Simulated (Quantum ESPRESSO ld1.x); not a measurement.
Results of a calculation; reference values are marked as such.
Md55+, 46 electrons, occupied as [Kr] 4d10.

Code: ld1.x of Quantum ESPRESSO 7.5. Model: Dirac Kohn-Sham, relativistic LDA (MacDonald-Vosko exchange, VWN5 correlation), spin-unpolarised, spherical densities, point nucleus.

Energy parts (eV):
total: -912907
kinetic: 1203715
electron-nucleus: -2293602
Hartree: 186145
exchange-correlation: -9165

Orbitals (lengths in bohr, moments of r in powers of bohr; r(90%) holds 90 % of the orbital's charge):
| orbital | occ. | eigenvalue (eV) | r(90%) | small-component weight |
|---|---|---|---|---|
| 1s1/2 | 2 | -147869.796 | 0.0222 | 1.59e-01 |
| 2s1/2 | 2 | -30965.607 | 0.0779 | 3.81e-02 |
| 2p1/2 | 2 | -30021.632 | 0.0669 | 3.82e-02 |
| 2p3/2 | 4 | -23959.308 | 0.0821 | 3.10e-02 |
| 3s1/2 | 2 | -10116.695 | 0.188 | 1.34e-02 |
| 3p1/2 | 2 | -9700.201 | 0.180 | 1.34e-02 |
| 3p3/2 | 4 | -8242.076 | 0.207 | 1.13e-02 |
| 3d3/2 | 4 | -7629.699 | 0.184 | 1.11e-02 |
| 3d5/2 | 6 | -7349.466 | 0.191 | 1.06e-02 |
| 4s1/2 | 2 | -4495.295 | 0.370 | 5.76e-03 |
| 4p1/2 | 2 | -4307.571 | 0.367 | 5.67e-03 |
| 4p3/2 | 4 | -3838.410 | 0.409 | 4.94e-03 |
| 4d3/2 | 4 | -3561.413 | 0.399 | 4.76e-03 |
| 4d5/2 | 6 | -3471.394 | 0.410 | 4.60e-03 |

The highest occupied level is 4d5/2 at -3471.4 eV. The density falls to 0.001 e/bohr^3 at r = 0.81 bohr. For comparison, the ionisation energy in NIST's Atomic Spectra Database is 3513 eV (theoretical). In exact Kohn-Sham theory the highest level is minus the ionisation energy, but local and semilocal functionals leave it too shallow, through self-interaction and a potential that decays too fast; potentials with the right tail come closer.

The calculation behind this needed 0.81 s (wall time) on one thread of Intel Xeon at 2.6 GHz. The host was shared with other jobs, which can slow a run.
